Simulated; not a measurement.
Two members of one family (Series (H2InX)2), computed with an electronic-structure code in the gas phase; def2 core potentials for In, no spin–orbit coupling. The two geometries come from different levels. Binding counts from free atoms in the multiplicity of their measured ground term, without zero-point energy. The structures are stationary points that may keep the symmetry of their start.

First: (H2In-mu-Cl)2 (singlet, charge 0, PBE0-D4/def2-SVP geometry).

```csv
atom,x (Å),y (Å),z (Å)
In1,1.8671,-0.0861,-0.1497
H2,2.3675,-1.7063,-0.3501
H3,2.5311,1.4824,-0.0425
Cl4,-0.1336,0.1708,-1.7578
In5,-1.8665,0.0873,0.1498
H6,-2.5404,-1.4777,0.0450
H7,-2.3579,1.7104,0.3490
Cl8,0.1326,-0.1806,1.7563
```

```csv
level,HOMO (eV),LUMO (eV),gap (eV),binding per atom (eV)
LDA (SPW92)/def2-TZVP,-7.15,-2.28,4.87,2.64
PBE-D4/def2-SVP,-6.94,-1.87,5.08,2.30
revPBE-D4/def2-TZVP,-7.04,-1.84,5.20,2.23
r2SCAN-D4/def2-TZVP,-7.41,-1.63,5.78,2.36
B3LYP-D4/def2-TZVP,-8.12,-1.51,6.61,2.28
```

Second: (H2In-mu-F)2 (singlet, charge 0, B3LYP-D4/def2-SVP geometry).

| atom | x (Å) | y (Å) | z (Å) |
| --- | --- | --- | --- |
| In1 | -1.175 | -0.089 | -1.227 |
| H2 | -2.283 | 1.204 | -1.049 |
| H3 | -0.839 | -1.449 | -2.213 |
| F4 | -0.762 | -0.750 | 0.785 |
| In5 | 1.175 | 0.089 | 1.227 |
| H6 | 2.272 | -1.212 | 1.033 |
| H7 | 0.855 | 1.443 | 2.225 |
| F8 | 0.756 | 0.763 | -0.780 |

What does the change do? Estimate second minus first.


| level | Δ HOMO (eV) | Δ LUMO (eV) | Δ gap (eV) | Δ binding per atom (eV) |
| --- | --- | --- | --- | --- |
| LDA (SPW92)/def2-TZVP | -0.21 | 0.19 | 0.40 | 0.38 |
| PBE-D4/def2-SVP | -0.17 | 0.24 | 0.41 | 0.32 |
| revPBE-D4/def2-TZVP | -0.19 | 0.15 | 0.33 | 0.29 |
| r2SCAN-D4/def2-TZVP | -0.20 | 0.21 | 0.41 | 0.29 |
| B3LYP-D4/def2-TZVP | -0.26 | 0.15 | 0.41 | 0.31 |

Cost: 19 timed runs behind this (inputs of 8 atoms) took 1.4 to 34 s of wall time each (median 6.5 s), on 2 to 4 threads of Arm Neoverse N1 or Arm Neoverse V1. For example: PBE-D4/def2-SVP single point (2 runs), 1.4 to 1.6 s each on 2 to 4 threads; PBE0-D4/def2-TZVP single point (2 runs), 4.7 to 6 s each on 2 to 4 threads; r2SCAN-D4/def2-TZVP single point (6 runs), 7 to 34 s each on 2 to 4 threads; PBE0-D4/def2-SVP relaxation, 18 s on 4 threads. This isn't a like-for-like benchmark. The hosts were shared with other jobs. The program was a development build.
